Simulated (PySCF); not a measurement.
## Unknown compound

Molecular formula: C$_{6}$H$_{11}$F$_{3}$Si. Simulated spectra:

¹H NMR (500 MHz, computed): δ 4.16 (m, 2H), 1.09 (s, 9H).

¹³C{¹H} NMR (computed): δ 173.9, 135.5, 28.5, 19.9.

Rapidly exchanging positions averaged, relativity neglected, no solvent model, one computed conformer. Shieldings: GIAO B3LYP/pcSseg-1; structure optimised with PBE0-D3(BJ)/def2-SVP; PySCF.

Scale: ¹H and ¹³C vs TMS (reference shieldings calculated alike).

Task: Propose a structure and justify it.

Result: 
1. The formula gives 1 degree of unsaturation (no ring in the answer).
2. 4 carbon signals for 6 carbons: some carbons are equivalent by symmetry or fast rotation.
3. Carbon types of the structure: 3 × C, 3 × CH3, leaving 2 H on heteroatoms.
4. δC 173.9, 135.5: fully substituted alkene carbon.
5. δC 28.5: methyl carbon; aliphatic region, no heteroatom directly attached.
6. δC 19.9: fully substituted sp3 carbon bonded to Si.
7. δH 4.16: hydrogen on a silicon bonded to 2 C.
8. δH 1.09: hydrogen on a methyl carbon.

These data were computed for `CC(C)(C)[SiH2]C(F)=C(F)F`.

This is the structure that produced the data.

Splittings by ¹⁹F in the carbon and heteronuclear signals aren't shown, as no couplings were computed. Shifts are as computed. Against solution values, carbons near 30 ppm lie about +2 ppm off and those near 130 ppm about +6 ppm. Of 1313 compounds with measured shifts, 239 miss one by over three times the rms of a fit or turn the order of signals round; such compounds aren't used in these exercises. No couplings were computed; multiplicities are counted from neighbouring protons, with m where these are inequivalent, close in shift, in a saturated or five-membered ring or joined by F or P, and br s for small geminal =CH2 splittings.

Run time: the B3LYP/pcSseg-1 NMR shielding run behind this (21 atoms in its input) needed 51 s on one thread of Arm Neoverse V2, with a peak memory of 1.3 GiB. The host was shared with other jobs, which can slow a run.
